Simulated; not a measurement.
Several starts with the same atoms were relaxed. H6O3Si2, drawn as O[SiH2]O[SiH2]O. Multiplicity 1 throughout.

Atoms are numbered as in this geometry, which each start damages in one way:

```xyz
11

O     -2.0969     0.8674     0.6966
Si    -1.3721    -0.6368     0.2935
O     -0.2567    -0.4253    -1.0014
Si     1.1257     0.3512    -0.3308
O      2.3004     0.5757    -1.5613
H     -1.5643     1.2078     1.4589
H     -0.7168    -1.2213     1.4767
H     -2.4252    -1.5665    -0.1401
H      1.7077    -0.4776     0.7378
H      0.7539     1.6668     0.2139
H      2.5442    -0.3416    -1.8439
```
Charge 0, spin multiplicity 1.

Level of theory: PBE0/def2-TZVP, restricted.

```
                                          start  first stationary point                                                                        final structure  point group  ΔE (kcal/mol)
-  --------------------------------------------  ----------------------  -------------------------------------------------------------------------------------  -----------  -------------
A             positions of Si2 and O5 exchanged       very flat minimum                                 complex of H4O2Si2 + H2O (closest contact O···H 2.0 Å)           C1           69.7
B                all coordinates scaled by 0.85                 minimum                                                                             same bonds           C2            0.0
C  every atom displaced at random, sigma 0.10 A                 minimum                                                                             same bonds           C2            0.0
D             positions of O3 and Si4 exchanged                 minimum  lost Si–O, Si–H, Si–H; formed Si–Si, O–H, O–H (bonds: 4 H–O, 2 H–Si, 3 O–Si, 1 Si–Si)           C1           84.2
E  every atom displaced at random, sigma 0.30 A                 minimum                                                                             same bonds           C2            0.0
```

ΔE is the electronic energy of the final structure above the lowest one found. Bonds are judged by distance (1.2 times the sum of covalent radii, 1.32 for bridging hydrogen, 1.5 where pieces are held stiffly; atoms across a flat four-ring of two O, N, S or halogen bridges, and doubly bridged s-block atoms, are not joined). A few starts can't show that the lowest structure is among them.
A: Distances between the pieces and their soft modes are only loosely converged.
